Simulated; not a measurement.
Results of a calculation; reference values are marked as such.
All-electron atom: Gd3+ in [Xe] 4f6 6p1 (not the ground configuration). Level of theory: non-relativistic Kohn-Sham, PBE, spin-polarised, spherical densities, point nucleus; open shells are filled with parallel spins first (spin-orbit coupling, left out, can overturn this in heavy ions); relativity is left out, which matters for an element this heavy (a radial shooting solver on a logarithmic mesh with Libxc functionals).

Radial electron density D(r) = 4 pi r^2 rho(r):

```
   r/bohr * D(r) (the largest magnitude, 111, reaches the edge; | marks zero)
 0.001062 |*
 0.001236 | *
 0.001439 | *
 0.001676 |  *
 0.001951 |  *
 0.002271 |   *
 0.002623 |     *
 0.003053 |      *
 0.003555 |        *
 0.004138 |           *
 0.004817 |              *
 0.005608 |                 *
 0.006529 |                     *
 0.007601 |                         *
 0.008849 |                             *
   0.0103 |                                *
  0.01199 |                                    *
  0.01396 |                                      *
  0.01625 |                                       *
  0.01892 |                                       *
  0.02203 |                                      *
  0.02564 |                                     *
  0.02961 |                                    *
  0.03448 |                                    *
  0.04014 |                                      *
  0.04672 |                                           *
  0.05439 |                                                *
  0.06332 |                                                    *
  0.07372 |                                                      *
  0.08582 |                                                    *
  0.09991 |                                               *
   0.1163 |                                           *
   0.1354 |                                          *
   0.1576 |                                            *
   0.1835 |                                               *
   0.2136 |                                              *
   0.2487 |                                       *
   0.2895 |                             *
   0.3344 |                      *
   0.3893 |                    *
   0.4532 |                      *
   0.5276 |                        *
   0.6142 |                     *
    0.715 |                *
   0.8323 |          *
    0.969 |       *
    1.128 |     *
    1.313 |    *
    1.529 |   *
     1.78 |  *
    2.072 |*
    2.412 |*
    2.808 *
    3.269 *
    3.775 *
    4.395 *
    5.117 *
    5.957 *
    6.934 *
    8.073 *
    9.398 *
```

D(r) has 4 maxima, at r = 0.0175, 0.0731, 0.193, 0.523 bohr, and minima at 0.0316, 0.130, 0.380 bohr, inside which lie 1.97, 11.39, 29.47 electrons.

The calculation behind this took 0.2 s of wall time on one thread (processor not recorded).
